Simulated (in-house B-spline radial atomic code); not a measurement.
**The meitnerium ion Mt⁴⁺: [Rn] 5f14 6d5**

Method: Dirac-Kohn-Sham relativistic LDA, spherical fractional occupations, Fermi nucleus of rms radius 6.01962 fm. Calculated with a B-spline radial code for spherical atoms.

Screening seen three ways: the hydrogenic charge with the same mean radius, Z_r = [3n² - l(l+1)]/(2<r>), the one with the same energy, Z_e = n√(-2ε), and Slater's rules. Values are occupation-weighted means over j. An effective charge above Z reflects the relativistic contraction of the inner shells.

```json
{"shell": "1s", "electrons": "2", "ε (eV)": "-176240", "<r> (bohr)": "0.01041", "Z_r": "144.09", "Z_e": "113.81", "Slater": "108.70"}
{"shell": "2s", "electrons": "2", "ε (eV)": "-35379", "<r> (bohr)": "0.04271", "Z_r": "140.48", "Z_e": "101.99", "Slater": "104.85"}
{"shell": "2p", "electrons": "6", "ε (eV)": "-28342", "<r> (bohr)": "0.04196", "Z_r": "119.17", "Z_e": "91.28", "Slater": "104.85"}
{"shell": "3s", "electrons": "2", "ε (eV)": "-9440.7", "<r> (bohr)": "0.1126", "Z_r": "119.86", "Z_e": "79.02", "Slater": "97.75"}
{"shell": "3p", "electrons": "6", "ε (eV)": "-7516.6", "<r> (bohr)": "0.1195", "Z_r": "104.57", "Z_e": "70.51", "Slater": "97.75"}
{"shell": "3d", "electrons": "10", "ε (eV)": "-5831.8", "<r> (bohr)": "0.1122", "Z_r": "93.59", "Z_e": "62.11", "Slater": "87.85"}
{"shell": "4s", "electrons": "2", "ε (eV)": "-2679.8", "<r> (bohr)": "0.2417", "Z_r": "99.28", "Z_e": "56.14", "Slater": "81.25"}
{"shell": "4p", "electrons": "6", "ε (eV)": "-2044", "<r> (bohr)": "0.2654", "Z_r": "86.66", "Z_e": "49.03", "Slater": "81.25"}
{"shell": "4d", "electrons": "10", "ε (eV)": "-1427.5", "<r> (bohr)": "0.2777", "Z_r": "75.62", "Z_e": "40.97", "Slater": "69.85"}
{"shell": "4f", "electrons": "14", "ε (eV)": "-908.55", "<r> (bohr)": "0.2648", "Z_r": "67.98", "Z_e": "32.69", "Slater": "58.45"}
{"shell": "5s", "electrons": "2", "ε (eV)": "-703.99", "<r> (bohr)": "0.4806", "Z_r": "78.02", "Z_e": "35.97", "Slater": "51.35"}
{"shell": "5p", "electrons": "6", "ε (eV)": "-489.76", "<r> (bohr)": "0.546", "Z_r": "66.85", "Z_e": "30.00", "Slater": "51.35"}
{"shell": "5d", "electrons": "10", "ε (eV)": "-273.52", "<r> (bohr)": "0.6272", "Z_r": "55.01", "Z_e": "22.42", "Slater": "37.85"}
{"shell": "6s", "electrons": "2", "ε (eV)": "-154.47", "<r> (bohr)": "1.003", "Z_r": "53.84", "Z_e": "20.22", "Slater": "19.35"}
{"shell": "6p", "electrons": "6", "ε (eV)": "-98.158", "<r> (bohr)": "1.23", "Z_r": "43.09", "Z_e": "16.12", "Slater": "19.35"}
{"shell": "5f", "electrons": "14", "ε (eV)": "-93.778", "<r> (bohr)": "0.7761", "Z_r": "40.59", "Z_e": "13.13", "Slater": "26.45"}
{"shell": "6d", "electrons": "5", "ε (eV)": "-46.553", "<r> (bohr)": "1.708", "Z_r": "29.86", "Z_e": "11.10", "Slater": "7.60"}
```

The least bound orbital is 6d5/2 at -45.37 eV, and it is also the most diffuse (<r> = 1.742 bohr).

Spin-orbit splittings of the orbital energies (j = l + 1/2 above j = l - 1/2 when positive): 2p 9116 eV, 3p 2194 eV, 3d 391.2 eV, 4p 618.8 eV, 4d 103.6 eV, 4f 30.28 eV, 5p 174 eV, 5d 25.19 eV, 6p 33.8 eV, 5f 4.943 eV, 6d 2.953 eV.

For the 1s electron the small component carries 19 % of the norm, the zero-frequency Breit interaction raises the level by 936.4 eV, self-energy by 725.3 eV, and vacuum polarisation lowers it by 240.5 eV.

Run time: the run behind this took 2.1 s (wall time) on one thread (processor not recorded).
